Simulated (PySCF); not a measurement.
Several molecules and their computed UV-vis stick spectra, shuffled. Theory: PySCF 2.14.0, density-fitted response routines, TDDFT PBE0/def2-SVPD, vertical, gas phase, core orbitals frozen in the response. Geometries: GFN2-xTB; one conformer of each isolated species. Triplets are in the Tamm–Dancoff approximation.

A. `[SiH3]C(C)(C)C(=O)C#C`
B. `C1C(C)=C[SiH2]C=1OC`
C. `CC(=O)C1=NN=C(C#N)O1`
D. `C(C=O)=C=C(C)C=C`
E. `C[SiH2]O`

Lowest singlet levels (six at most, fewer where fewer were computed) with oscillator strengths:

1. 3.73 eV (f 0.000); 4.44 eV (f 0.000); 5.33 eV (f 0.157); 5.68 eV (f 0.001); 5.93 eV (f 1.016); 6.36 eV (f 0.171); T1 3.24 eV
2. 3.82 eV (f 0.003); 4.98 eV (f 0.006); 5.75 eV (f 0.107); 5.89 eV (f 0.052); 6.77 eV (f 0.003); 6.87 eV (f 0.008); T1 3.27 eV
3. 3.55 eV (f 0.000); 4.30 eV (f 0.000); 5.27 eV (f 0.448); 5.47 eV (f 0.005); 5.73 eV (f 0.002); 6.13 eV (f 0.000); T1 3.04 eV
4. 4.04 eV (f 0.082); 5.26 eV (f 0.001); 5.48 eV (f 0.004); 5.83 eV (f 0.000); 6.08 eV (f 0.010); 6.17 eV (f 0.026); T1 2.57 eV
5. 7.21 eV (f 0.006); 7.82 eV (f 0.003); 8.03 eV (f 0.057); 8.52 eV (f 0.023); 8.67 eV (f 0.014); 8.78 eV (f 0.107); T1 6.90 eV

Question: Match each spectrum to its molecule.

Answer: 1 = D, 2 = A, 3 = C, 4 = B, 5 = E.
- A: S1 at 3.82 eV, HOMO→LUMO (94%); Löwdin shares by element: HOMO oxygen 56%, carbon 29% or more (atoms not listed hold the other 16%); LUMO carbon 57% or more, oxygen 25% (atoms not listed hold the other 18%); HOMO -7.63 and LUMO -1.85 eV.
- B: S1 at 4.04 eV, HOMO→LUMO (98%); Löwdin shares by element: HOMO carbon 74% or more (atoms not listed hold the other 26%); LUMO carbon 65% or more (atoms not listed hold the other 35%); HOMO -5.89 and LUMO -0.94 eV; point group Cs, 1 of its 6 listed states under f = 0.0005.
- C: S1 at 3.55 eV, HOMO→LUMO (91%); Löwdin shares by element: HOMO oxygen 62% or more, carbon 28% or more; LUMO carbon 28% or more, oxygen 27% (atoms not listed hold the other 45%); HOMO -8.68 and LUMO -3.35 eV; point group Cs, 3 of its 6 listed states under f = 0.0005.
- D: S1 at 3.73 eV, HOMO→LUMO (76%), HOMO-1→LUMO (22%); Löwdin shares by element: HOMO carbon 47% or more, oxygen 16% (atoms not listed hold the other 37%); LUMO carbon 61% or more, oxygen 24%; HOMO -7.10 and LUMO -1.66 eV.
- E: S1 at 7.21 eV, HOMO→LUMO (95%); Löwdin shares by element: HOMO oxygen 33%, carbon 22%, silicon 20%, hydrogen 15% or more; LUMO silicon 29%, oxygen 28%, hydrogen 16% or more, carbon 8% (atoms not listed hold the other 19%); HOMO -8.42 and LUMO 0.25 eV.
A and D have S1 within 0.10 eV of each other; their strongest listed levels stand at 5.75 eV (f 0.107) and 5.93 eV (f 1.016).

Timing: 5 timed runs behind this (TDDFT PBE0/def2-SVPD; inputs of 9 to 18 atoms) needed 10 s to 1.7 min of wall time each (median 42 s), on one thread of various AMD EPYC and Arm Neoverse processors (where recorded). Some hosts were shared, so the times are rough.
